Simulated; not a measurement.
Task: Charge is removed step by step from the 4p3/2 level of In3+, starting from [Ar] 3d10 4s2 4p(1/2: 2, 3/2: 4) 4d10. Calculated with a radial shooting solver on a logarithmic mesh with Libxc functionals: Dirac Kohn-Sham, PBE, spin-unpolarised, spherical densities, finite nucleus; Fermi nuclear charge, rms radius 4.6156 fm. At the starting occupation the eigenvalue is -105.64 eV. Estimate the energy to remove one whole electron from this level, the eigenvalue at the end, and how far E(n) bends from a straight line.

Result: Delta-SCF 115.27 eV; final eigenvalue -125.09 eV; the deviation from the straight line is -2.432 eV at 0.5 electron removed, the largest on the grid computed. Slater's transition state (half an electron removed) gives 115.22 eV. Integrating minus the eigenvalue over the occupation (Janak's theorem) gives 115.27 eV. The mean slope of the eigenvalue, de/dn, is 19.4 eV per electron.

Cost: 5 timed runs behind this needed 0.14 to 0.15 s of wall time each (median 0.14 s), on one thread (processor not recorded).
